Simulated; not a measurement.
Program: an electronic-structure code.

Input:

```yaml
accuracy: low
crystal:
  lattice:
    - [7.573114, 0.0, 0.0]
    - [2.524371, 4.372339, 0.0]
    - [0.0, 0.0, 16.036426]
  atoms:
    - { symbol: H, position: [0.1111111, 0.1666667, 0.062358] }
    - { symbol: H, position: [0.4444444, 0.1666667, 0.062358] }
    - { symbol: H, position: [0.7777778, 0.1666667, 0.062358] }
    - { symbol: H, position: [0.1111111, 0.6666667, 0.062358] }
    - { symbol: H, position: [0.4444444, 0.6666667, 0.062358] }
    - { symbol: H, position: [0.7777778, 0.6666667, 0.062358] }
    - { symbol: C, position: [0.1111111, 0.1666667, 0.1309519] }
    - { symbol: C, position: [0.4444444, 0.1666667, 0.1309519] }
    - { symbol: C, position: [0.7777778, 0.1666667, 0.1309519] }
    - { symbol: C, position: [0.1111111, 0.6666667, 0.1309519] }
    - { symbol: C, position: [0.4444444, 0.6666667, 0.1309519] }
    - { symbol: C, position: [0.7777778, 0.6666667, 0.1309519] }
    - { symbol: C, position: [-0.1111111, 0.3333333, 0.163084] }
    - { symbol: C, position: [0.2222222, 0.3333333, 0.163084] }
    - { symbol: C, position: [0.5555556, 0.3333333, 0.163084] }
    - { symbol: C, position: [-0.1111111, 0.8333333, 0.163084] }
    - { symbol: C, position: [0.2222222, 0.8333333, 0.163084] }
    - { symbol: C, position: [0.5555556, 0.8333333, 0.163084] }
    - { symbol: C, position: [-0.10623287, 0.32103639, 0.25875709] }
    - { symbol: C, position: [0.23175653, 0.32415544, 0.26118063] }
    - { symbol: C, position: [0.56820729, 0.31474298, 0.26206563] }
    - { symbol: C, position: [-0.10663076, 0.83327755, 0.27036772] }
    - { symbol: C, position: [0.21969013, 0.82979182, 0.26012004] }
    - { symbol: C, position: [0.56196685, 0.82397386, 0.25946302] }
    - { symbol: C, position: [0.00182701, -0.00060859, 0.28195327] }
    - { symbol: C, position: [0.33956494, -0.01598415, 0.29170877] }
    - { symbol: C, position: [0.67484453, -0.00772533, 0.28592597] }
    - { symbol: C, position: [0.00767797, 0.48857254, 0.29533526] }
    - { symbol: C, position: [0.33801543, 0.49265646, 0.29401363] }
    - { symbol: C, position: [0.67894769, 0.48330379, 0.28859015] }
    - { symbol: F, position: [0.34438099, 0.00172346, 0.37467264] }
    - { symbol: F, position: [0.50178457, 0.12782641, 0.53299714] }
    - { symbol: F, position: [0.00235923, 0.49585512, 0.37948344] }
    - { symbol: F, position: [0.33327599, 0.51237294, 0.38077151] }
    - { symbol: F, position: [0.67778129, 0.4941868, 0.37594886] }
    - { symbol: H, position: [0.42211005, 1.17432676, 0.48426813] }
basis:
  ecutwfc: 420.0
kpoints:
  mp_grid: { grid: [2, 2, 1] }
hamiltonian:
  xc: pbe
  pseudopotentials: { kind: paw, paw: { folder: soft_1 } }
scf:
  occupations: { method: fermi_dirac, width: 0.05 }
  lower_state_search: "off"
  max_iter: 96
md:
  timestep: 0.5
  n_steps: 25
  ensemble: nvt_langevin
  temperature: 450.0
  initial_velocities: maxwell_boltzmann
  seed: 864972
  friction: 0.005
  constraints:
    - { sites: [0, 1, 2, 3, 4, 5, 6, 7, 8, 9, 10, 11, 12, 13, 14, 15, 16, 17] }
  masses: [{ species: H, mass: 0.0 }]
```

Launched with:

```bash
$ dft run input.yaml --threads 2 --pin off --max-ram 5120MiB --backend cpu --events-out ev --progress --plain --runs-dir out
```

**Question.** What does the program answer?

**Answer.** The input was rejected before any iteration.

```
Error: invalid value for `md.masses[].mass`: must be finite and > 0; got 0 u
```

Timing: the PBE dynamics run behind this (36 atoms in its input) lasted 0.03 s of wall time on 2 threads of Arm Neoverse V2. The host was shared with other jobs. The program was a development build.
